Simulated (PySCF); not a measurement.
Someone meant to run PySCF with M06/def2-SVP on AlI₂ (SMILES [I][Al][I]), doublet, at a GFN2-xTB geometry (such geometries of metal compounds can be far from the true shape) (the spin is typed, not shown lowest) (core potentials on I).

The PySCF input:
```python
from pyscf import gto, scf, dft

mol = gto.M(
    atom='''
Al    0.000000    0.000000    0.000000
I     0.000000    0.000000    2.590067
I    -0.000000   -0.000000   -2.590067
''',
    basis='6-31g*',
    charge=0,
    spin=1,
    verbose=4,
)

mf = dft.UKS(mol)
mf.xc = 'm06'
mf.kernel()
```

Output, abridged:

```
Traceback (most recent call last):
  File "site-packages/pyscf/gto/basis/__init__.py", line 718, in load
  File "site-packages/pyscf/gto/basis/parse_nwchem.py", line 102, in load
pyscf.lib.exceptions.BasisNotFoundError: Basis set not found for I

During handling of the above exception, another exception occurred:

Traceback (most recent call last):
  File "site-packages/pyscf/gto/basis/__init__.py", line 737, in load
  File "site-packages/basis_set_exchange/api.py", line 246, in get_basis
KeyError: 'Element i (Z=53) not found in basis 6-31g* version 1'

During handling of the above exception, another exception occurred:

Traceback (most recent call last):
  File "input.py", line 3, in <module>
  File "site-packages/pyscf/gto/mole.py", line 119, in M
  File "site-packages/pyscf/gto/mole.py", line 2563, in build
  File "site-packages/pyscf/gto/mole.py", line 458, in format_basis
  File "site-packages/pyscf/gto/mole.py", line 493, in converter
  File "site-packages/pyscf/gto/mole.py", line 486, in load
  File "site-packages/pyscf/gto/basis/__init__.py", line 740, in load
pyscf.lib.exceptions.BasisNotFoundError: Basis set not found for I in 6-31g*
```

Problem. Diagnose this run.

Solution. 6-31G* has no functions for one of the elements. The program stops before any SCF cycle: `pyscf.lib.exceptions.BasisNotFoundError: Basis set not found for I in 6-31g*`. Mend: use a set that covers all elements, such as def2-SVP.
```diff
 ''',
-    basis='6-31g*',
+    basis='def2-svp',
+    ecp={'I': 'def2-svp'},
     charge=0,
```
The mended run converges to -837.92095 Eh.
